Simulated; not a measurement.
Values are calculated unless marked as measured or tabulated.
Hs3+, 105 electrons, occupied as [Rn] 5f14 6d4 7s1. Code: a radial shooting solver on a logarithmic mesh with Libxc functionals. Model: scalar-relativistic Kohn-Sham, r2SCAN, spin-polarised, spherical densities, finite nucleus; open shells are filled with parallel spins first (spin-orbit coupling, left out, can overturn this in heavy ions); meta-GGA in the generalised Kohn-Sham scheme; Fermi nuclear charge, rms radius 5.97 fm (estimated from 0.836 A^(1/3) + 0.57 fm).

Normalised radial functions P(r) = r R(r), r in bohr:

| r | 6s down | 6p down |
|---|---|---|
| 0.001367 | 0.1473 | 0.0080 |
| 0.001853 | 0.1644 | 0.0127 |
| 0.002531 | 0.1776 | 0.0203 |
| 0.003458 | 0.1818 | 0.0320 |
| 0.004686 | 0.1709 | 0.0491 |
| 0.006402 | 0.1364 | 0.0746 |
| 0.008676 | 0.0732 | 0.1085 |
| 0.01185 | -0.0236 | 0.1514 |
| 0.01606 | -0.1368 | 0.1937 |
| 0.02195 | -0.2352 | 0.2192 |
| 0.02974 | -0.2525 | 0.1961 |
| 0.04063 | -0.1269 | 0.0900 |
| 0.05507 | 0.1240 | -0.0920 |
| 0.07523 | 0.3452 | -0.2687 |
| 0.102 | 0.2622 | -0.2583 |
| 0.1393 | -0.1803 | 0.0382 |
| 0.1903 | -0.4949 | 0.3772 |
| 0.2579 | -0.1175 | 0.2757 |
| 0.3523 | 0.5946 | -0.2985 |
| 0.4775 | 0.5115 | -0.5818 |
| 0.6523 | -0.4876 | -0.0262 |
| 0.8841 | -1.1870 | 0.7946 |
| 1.208 | -0.9889 | 1.0666 |
| 1.637 | -0.4400 | 0.7273 |
| 2.236 | -0.1006 | 0.2828 |
| 3.031 | -0.0112 | 0.0629 |
| 4.14 | -0.0004 | 0.0064 |
| 5.611 | 0.0000 | 0.0003 |
| 7.666 | 0.0000 | 0.0000 |

6s down: eigenvalue -137.50 eV, 5 radial nodes at r = 0.0111, 0.0479, 0.125, 0.271, 0.569 bohr, <r> = 1.02 bohr, 90 % of the charge inside 1.44 bohr. 6p down: eigenvalue -78.051 eV, 4 radial nodes at r = 0.0477, 0.135, 0.303, 0.658 bohr, <r> = 1.27 bohr, 90 % of the charge inside 1.80 bohr.

Run time: the calculation behind this took 0.41 s on one thread (processor not recorded).
